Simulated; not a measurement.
C3H9CeN6⁺, that is Ce(fmdH)3 with one electron fewer. Charge 1, multiplicity 3. Geometry r2SCAN-D4/def2-SVP, that of the neutral doublet; atoms count from 1.

```xyz
19

Ce   -0.0079    0.0023   -0.0030
N    -2.3319   -0.0022    0.8752
C    -1.9295    0.1355    2.1317
N    -0.6307    0.2062    2.3926
H    -3.3412   -0.0493    0.7732
H    -2.6732    0.1889    2.9574
H    -0.4176    0.3108    3.3797
N    -0.2695    1.1330   -2.1998
C     0.3466    2.2318   -1.7838
N     0.7823    2.2964   -0.5324
H    -0.5654    1.1743   -3.1702
H     0.4975    3.0886   -2.4770
H     1.2434    3.1721   -0.3058
N     0.2991   -2.3698   -0.6750
C     1.5844   -2.3669   -0.3469
N     2.1288   -1.2558    0.1321
H    -0.0284   -3.2620   -1.0325
H     2.1990   -3.2857   -0.4724
H     3.1144   -1.3484    0.3570
```

In the def2 sets Ce takes a core potential; there is no spin–orbit coupling. With an open 4f shell the SCF may have ended on a state above the lowest. At PBE0-D4/def2-TZVP a singlet of charge 1 lies 0.33 eV below the triplet at the same geometry.

Q: Estimate the Mulliken populations from the PBE0/def2-TZVP orbitals of the program.

A: 
```json
{"atom": "Ce1", "charge (e)": "1.60", "spin (α − β)": "0.97", "d electrons": "10.76"}
{"atom": "N2", "charge (e)": "-0.52", "spin (α − β)": "0.22", "d electrons": "–"}
{"atom": "C3", "charge (e)": "0.18", "spin (α − β)": "-0.08", "d electrons": "–"}
{"atom": "N4", "charge (e)": "-0.52", "spin (α − β)": "0.22", "d electrons": "–"}
{"atom": "H5", "charge (e)": "0.25", "spin (α − β)": "-0.01", "d electrons": "–"}
{"atom": "H6", "charge (e)": "0.16", "spin (α − β)": "0.00", "d electrons": "–"}
{"atom": "H7", "charge (e)": "0.25", "spin (α − β)": "-0.01", "d electrons": "–"}
{"atom": "N8", "charge (e)": "-0.52", "spin (α − β)": "0.22", "d electrons": "–"}
{"atom": "C9", "charge (e)": "0.18", "spin (α − β)": "-0.08", "d electrons": "–"}
{"atom": "N10", "charge (e)": "-0.52", "spin (α − β)": "0.22", "d electrons": "–"}
{"atom": "H11", "charge (e)": "0.25", "spin (α − β)": "-0.01", "d electrons": "–"}
{"atom": "H12", "charge (e)": "0.16", "spin (α − β)": "0.00", "d electrons": "–"}
{"atom": "H13", "charge (e)": "0.25", "spin (α − β)": "-0.01", "d electrons": "–"}
{"atom": "N14", "charge (e)": "-0.52", "spin (α − β)": "0.22", "d electrons": "–"}
{"atom": "C15", "charge (e)": "0.18", "spin (α − β)": "-0.08", "d electrons": "–"}
{"atom": "N16", "charge (e)": "-0.52", "spin (α − β)": "0.22", "d electrons": "–"}
{"atom": "H17", "charge (e)": "0.25", "spin (α − β)": "-0.01", "d electrons": "–"}
{"atom": "H18", "charge (e)": "0.16", "spin (α − β)": "0.00", "d electrons": "–"}
{"atom": "H19", "charge (e)": "0.25", "spin (α − β)": "-0.01", "d electrons": "–"}
```
Mulliken values depend strongly on the basis.

Q: Where does the spin sit?

A: Summed by element: Ce 0.97, N 1.31, C -0.24, H -0.04, of 2 unpaired in all. Largest on single atoms: Ce1 0.97, N16 0.22, N14 0.22.

Q: And the Mayer bond orders between heavy atoms (over 0.3)?

A: Ce1–N2 0.37 (2.48 Å); Ce1–N4 0.37 (2.48 Å); Ce1–N8 0.37 (2.48 Å); Ce1–N10 0.37 (2.48 Å); Ce1–N14 0.37 (2.48 Å); Ce1–N16 0.37 (2.48 Å); N2–C3 1.44 (1.33 Å); C3–N4 1.44 (1.33 Å); N8–C9 1.44 (1.33 Å); C9–N10 1.44 (1.33 Å); N14–C15 1.44 (1.33 Å); C15–N16 1.44 (1.33 Å).
